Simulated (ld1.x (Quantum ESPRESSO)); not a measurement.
PBE ultrasoft dataset for caesium (Cs), scalar-relativistic all-electron reference.

caesium, ultrasoft, made with ld1.x (Quantum ESPRESSO) 7.5 (PBE, scalar-relativistic). Core [Xe], reference 5d0 6s1 6p0. Waves: 6s (bound): rcut 2.45, rcutus 3.30 bohr; 6s channel at 2.25 Ry: rcut 2.45, rcutus 3.30 bohr; 6p (bound, empty): rcut 3.40, rcutus 4.05 bohr; 6p channel at 1.05 Ry: rcut 3.40, rcutus 4.05 bohr; 5d (bound, empty): rcut 3.65, rcutus 4.25 bohr; 5d channel at 2.6 Ry: rcut 3.65, rcutus 4.25 bohr. Local part: all-electron potential smoothed inside 3.95 bohr (lloc = -1). Core correction: Bessel-smoothed model core inside 1.75 bohr. Augmentation charge: PSQ, inside the norm-conserving radii.

All-electron outer shells of the reference configuration (PBE, scalar-relativistic, ld1.x):

| shell | level (eV) | outermost node (bohr) | outermost maximum (bohr) |
| --- | --- | --- | --- |
| 5s | -26.73 | 0.82 | 1.54 |
| 5p | -13.52 | 0.89 | 1.79 |
| 6s | -2.09 | 2.11 | 4.80 |
| 6p | -0.74 | 2.61 | 6.72 |
| 5d | -0.38 | 1.06 | 3.51 |

**Question.** Does the generator finish with these settings?

**Answer.** No. ld1.x (Quantum ESPRESSO) 7.5 stopped with "run_pseudo: Errors in PS-KS equation": the pseudo-atom solver did not find the valence states with the expected number of nodes, which is the usual sign of a ghost state. Before that it printed "Warning: n=1, l=0 expected 0 nodes, found 1".

Time and hardware: the calculation behind this lasted 0.53 s of wall time on one thread (processor not recorded).
